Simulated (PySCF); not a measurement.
Constitutional and geometric isomers with formula H6OSi3. Isolated molecules, 0 K electronic values unless said otherwise. One relaxed conformer stands for each flexible species; it need not be the lowest. Strings in code marks are SMILES.

The T1 excitation (TDA) from two functionals at the same geometries (r2SCAN-D4/def2-TZVP), both in PySCF: PBE-D3(BJ)/def2-TZVP and r2SCAN-D4/def2-TZVP. Excitations are Tamm–Dancoff values on a coarser integration grid. The basis has no diffuse functions, so Rydberg states are missing or too high.

| species | PBE-D3(BJ)/def2-TZVP (eV) | r2SCAN-D4/def2-TZVP (eV) |
|---|---|---|
| `O1[SiH2][SiH2][SiH2]1` | 4.30 | 4.53 |
| `[SiH3][Si@@H]1O[SiH2]1` | 3.31 | 3.42 |
| `[SiH3][Si]([SiH3])=O` | 2.36 | 2.51 |
| `O[SiH]1[SiH2][SiH2]1` (H–O–Si–Si torsion 43°) | 3.11 | 3.25 |
| `[SiH](/O)=[SiH]/[SiH3]` (H–O–Si–Si torsion 156°) | 1.77 | 1.72 |
| `O[SiH2][SiH]=[SiH2]` (H–O–Si–Si torsion 169°, O–Si–Si–Si torsion -23°) | 1.74 | 1.62 |

Over these rows, drawn at random from the members with no instability flagged (it was tested for open shells, ions and some series alone), PBE minus r2SCAN-D4: mean -0.07 eV, from -0.23 eV to +0.12 eV.
